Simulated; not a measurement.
Cu(AsH3)(SMe) (CH6AsCuS). The state is a singlet with charge 0. Geometry relaxed at PBE0-D4/def2-SVP.

Cartesian coordinates in Å:
```
Cu -0.501 -0.454 -0.380
As -2.432 -0.137 0.816
H -2.483 -0.457 2.293
H -3.679 -0.893 0.419
H -3.067 1.233 0.905
S 1.254 -0.819 -1.564
C 2.511 0.221 -0.741
H 2.255 1.291 -0.768
H 3.460 0.091 -1.284
H 2.682 -0.075 0.305
```

(1) Estimate the harmonic wavenumbers at RKS PBE0-D4/def2-SVP (unscaled). Is this a minimum?

## Answers

(1) 23, 52, 68, 121, 154, 215, 344, 356, 395, 729, 923, 941, 960, 1015, 1020, 1326, 1455, 1456, 2281, 2288, 2296, 3047, 3146, 3150 cm⁻¹. Yes, no mode is imaginary beyond noise. Zero-point energy 166.1 kJ/mol. Run time 1.7 min (4 threads of Arm Neoverse V1 on a shared host).
